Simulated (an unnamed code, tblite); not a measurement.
Removing and adding an electron: Ti(C5H4Me)2(NCO)2 (C₁₄H₁₄N₂O₂Ti). The state is a singlet with charge 0. Geometry: PBE-D4/def2-SVP. The unnamed code, gas phase; energy differences of separate SCF runs; the oxidised species was run as a doublet alone; the reduced species was run as a doublet alone.

Cartesian coordinates in Å:
```
Ti 0.1093 -0.2528 0.1219
C -0.3034 1.4106 1.8535
C -1.4811 1.3032 2.7707
C 1.0047 0.8627 2.0601
C 1.8178 1.1868 0.9452
C 1.0172 1.9374 0.0245
C -0.2734 2.0856 0.5979
H -2.4105 1.1094 2.1998
H -1.6244 2.2474 3.3378
H -1.3520 0.4869 3.5061
H 1.3092 0.2599 2.9239
H 2.8717 0.9160 0.8158
H 1.3438 2.3534 -0.9357
H -1.1256 2.5911 0.1306
C 0.5441 -0.7256 -2.2183
C -0.0548 0.0698 -3.3373
C 1.7854 -0.4737 -1.5683
C 2.0033 -1.4882 -0.5840
C 0.9107 -2.3980 -0.6563
C 0.0048 -1.9211 -1.6338
H -1.1582 -0.0167 -3.3571
H 0.3245 -0.2958 -4.3159
H 0.2060 1.1443 -3.2633
H 2.4648 0.3551 -1.7994
H 2.8675 -1.5720 0.0855
H 0.7611 -3.2731 -0.0159
H -0.9670 -2.3649 -1.8794
N -0.4309 -1.4911 1.5407
C -0.7803 -2.0795 2.5407
O -1.1306 -2.6689 3.5168
N -1.6995 0.0788 -0.5665
C -2.7555 0.2330 -1.1411
O -3.7987 0.3893 -1.6993
```

The xTB rows come from tblite. Correlated methods freeze 23 core orbitals; core or outer-core shells of Ti are correlated, in sets that lack core-valence functions. Single mean-field runs in def2-TZVP are fitted with def2-universal-jkfit.

```
           level  −HOMO (eV)  vertical IE (eV)  −LUMO (eV)  vertical EA (eV)  HOMO–LUMO gap (eV)  IE − EA (eV)                       remarks
        GFN1-xTB       11.47             13.58       10.07              7.76                1.40          5.82                             –
        GFN2-xTB       10.26             12.41        8.64              6.21                1.62          6.20                             –
PBE-D4/def2-TZVP        5.56              7.63        3.33              1.20                2.23          6.43  HOMO above zero (-1 doublet)
```

Problem. Estimate the rows for PBE0-D4/def2-TZVP, PBE-QIDH/def2-TZVP.

Solution. 
```json
{"level": "PBE0-D4/def2-TZVP", "−HOMO (eV)": "6.58", "vertical IE (eV)": "7.97", "−LUMO (eV)": "2.46", "vertical EA (eV)": "1.57", "HOMO–LUMO gap (eV)": "4.12", "IE − EA (eV)": "6.40", "remarks": "–"}
{"level": "PBE-QIDH/def2-TZVP", "−HOMO (eV)": "–", "vertical IE (eV)": "8.30", "−LUMO (eV)": "–", "vertical EA (eV)": "1.36", "HOMO–LUMO gap (eV)": "–", "IE − EA (eV)": "6.93", "remarks": "test for broken spin undecided (singlet)"}
```

Relaxing the oxidised species (PBE-D4/def2-SVP) changes its energy by -0.11 eV at PBE-D4/def2-TZVP, so the adiabatic ionisation energy to this nearest minimum is 7.52 eV. At PBE0-D4/def2-TZVP it is 7.81 eV.  Relaxing the reduced species (PBE-D4/def2-SVP) changes its energy by -0.27 eV at PBE-D4/def2-TZVP, so the adiabatic electron affinity to this nearest minimum is 1.47 eV. At PBE0-D4/def2-TZVP it is 1.83 eV. The highest occupied level of the relaxed charge -1 doublet lies above zero (up to 0.58 eV). By energy differences its removal costs 1.47 eV (each at its own geometry, to the charge 0 singlet, at PBE-D4/def2-TZVP); self-interaction error and the lack of diffuse functions both raise the level.     A HOMO above zero means that the electron is unbound at that level or that self-interaction error raises the level; the energy of removing that electron tells which. Raw xTB energy differences between charge states are shifted by several eV; the methods need an empirical correction for them. Sets without diffuse functions give affinities that are too small.

Run times: 17 timed runs behind this (inputs of 33 atoms), on 1 to 2 threads of AMD EPYC 7R13, plus one NVIDIA H100 GPU for 11 of the runs. Of these: PBE-D4/def2-TZVP single point in the unnamed code (5 runs), 4.2 to 11 s each on one NVIDIA H100 GPU, with 2 threads; PBE0-D4/def2-TZVP single point in the unnamed code (3 runs), 5.5 to 10 s each on one NVIDIA H100 GPU, with 2 threads. Each time covers all that its run computed. The hosts and some GPUs were shared, and the unnamed code was a development build.
